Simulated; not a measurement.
Ac LXXI, configuration [Ar] 3d1.

Calculated with a radial shooting solver on a logarithmic mesh with Libxc functionals: Dirac Kohn-Sham, PBE, spin-unpolarised, spherical densities, point nucleus; open shells are shared between the two j in proportion to 2j + 1.

Energy parts (eV):
part                       energy
total                  -546837.13
kinetic                 686150.89
electron-nucleus      -1282128.55
Hartree                  55616.30
exchange-correlation     -6475.77

Orbitals (lengths in bohr, moments of r in powers of bohr; r(max) is where P^2 peaks):
| orbital | occ. | eigenvalue (eV) | r(max) | <r> | small-component weight |
|---|---|---|---|---|---|
| 1s1/2 | 2 | -112682.1 | 0.008600 | 0.01431 | 1.18e-01 |
| 2s1/2 | 2 | -25345.40 | 0.05083 | 0.05897 | 2.80e-02 |
| 2p1/2 | 2 | -24669.39 | 0.03659 | 0.04796 | 2.80e-02 |
| 2p3/2 | 4 | -21370.78 | 0.04504 | 0.05755 | 2.41e-02 |
| 3s1/2 | 2 | -9873.312 | 0.1389 | 0.1462 | 1.07e-02 |
| 3p1/2 | 2 | -9613.029 | 0.1283 | 0.1366 | 1.06e-02 |
| 3p3/2 | 4 | -8748.941 | 0.1435 | 0.1514 | 9.57e-03 |
| 3d3/2 | 0.4 | -8406.126 | 0.1090 | 0.1291 | 9.33e-03 |
| 3d5/2 | 0.6 | -8216.390 | 0.1131 | 0.1336 | 9.07e-03 |
| 4s1/2 | 0 | -5156.684 | 0.2805 | 0.2779 | 5.41e-03 |
| 4p1/2 | 0 | -5043.523 | 0.2727 | 0.2703 | 5.35e-03 |
| 4p3/2 | 0 | -4710.936 | 0.2947 | 0.2903 | 4.97e-03 |

The highest occupied level is 3d5/2 at -8216.4 eV. For comparison, the ionisation energy in NIST's Atomic Spectra Database is 8480 eV (theoretical). In exact Kohn-Sham theory the highest level is minus the ionisation energy, but local and semilocal functionals leave it too shallow, through self-interaction and a potential that decays too fast; potentials with the right tail come closer.

Beside tabulated values, note that spin-unpolarised runs miss the spin-polarisation part of the exchange energy of open shells.

Cost: the run behind this took 0.1 s on one thread (processor not recorded).
